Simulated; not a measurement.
The same path of H2O + H7NSi2 (13 atoms, charge 0, multiplicity 1) was run twice with different band settings. Lost on the way: Si1–Si2, H6–O7. Made: Si1–O7, Si2–H6.

All numbers below come from UKS B3LYP-D4/6-31G*.

Relaxed end points:

```xyz
13
Properties=species:S:1:pos:R:3
Si -0.949 0.371 0.804
Si 0.159 -1.696 0.702
H -2.084 0.318 -0.181
H -1.572 0.525 2.149
N 0.208 1.644 0.596
H 1.223 -0.186 -1.876
O 0.981 0.715 -2.147
H 1.144 -1.869 1.804
H -0.800 -2.838 0.747
H 0.916 -1.831 -0.585
H 0.673 1.665 -0.310
H -0.038 2.576 0.910
H 0.138 0.607 -2.612
```

```xyz
13
Properties=species:S:1:pos:R:3
Si -1.182 1.279 -0.245
Si 0.947 -2.147 0.299
H -2.239 2.312 -0.311
H -1.633 0.036 0.442
N 0.106 1.863 0.742
H 0.810 -1.395 -0.977
O -0.855 0.976 -1.853
H 1.179 -1.179 1.403
H -0.295 -2.916 0.554
H 2.110 -3.064 0.193
H 0.546 2.757 0.565
H 0.736 1.224 1.210
H -0.231 0.255 -2.022
```

Common settings: movable images 5; climbing image yes; spring 5.0 eV/Å²; optimiser quadratic models (default); start path through a guess of the saddle point; iteration limit 60; end points relaxed.

| run | force threshold |
| --- | --- |
| 1 | 0.05 eV/Å |
| 2 | 0.2 eV/Å |

**Question.** What does each run give, and how far can it be trusted?

**Answer.** Run 1: converged after 37 iterations, highest image 1.656 eV above the first end. Beside the main top the profile has a ripple of under 15 meV (maxima at images 2, 5), which may be a very shallow well or noise. A structure lower than the last end lies on the path between it and the top, so the climb from that side starts below the end, which may itself be a saddle point or a shallow side well. Neighbouring images differ by up to 2.6 eV, so the band resolves the path poorly. A vibrational analysis at the climbing image gives one clearly imaginary mode, 579i cm⁻¹: a first-order saddle point.
Run 2: converged after 27 iterations, highest image 1.704 eV above the first end. The threshold of 0.2 eV/Å is loose, so the images may lie well off the minimum-energy path. Neighbouring images differ by up to 2.5 eV, so the band resolves the path poorly. The order of the stationary point at the top wasn't checked.
The orbitals stay closed-shell, which can raise the energy where a bond breaks towards radicals; this wasn't checked here.

Wall-clock times: B3LYP-D4/6-31G* relaxation (2 runs, 13 atoms), 87 s to 2.3 min each; B3LYP-D4/6-31G* vibrational analysis, 5.2 min; B3LYP-D4/6-31G* path search (2 runs, 13 atoms), 14 to 18 min each. They ran on 2 threads of Arm Neoverse N1. Launch command: `dft run input.yaml --threads 2 --pin off --max-ram 3072MiB --backend cpu --events-out ev --progress --plain --runs-dir out`. This isn't a like-for-like benchmark. The hosts were shared, and the program was a development build.
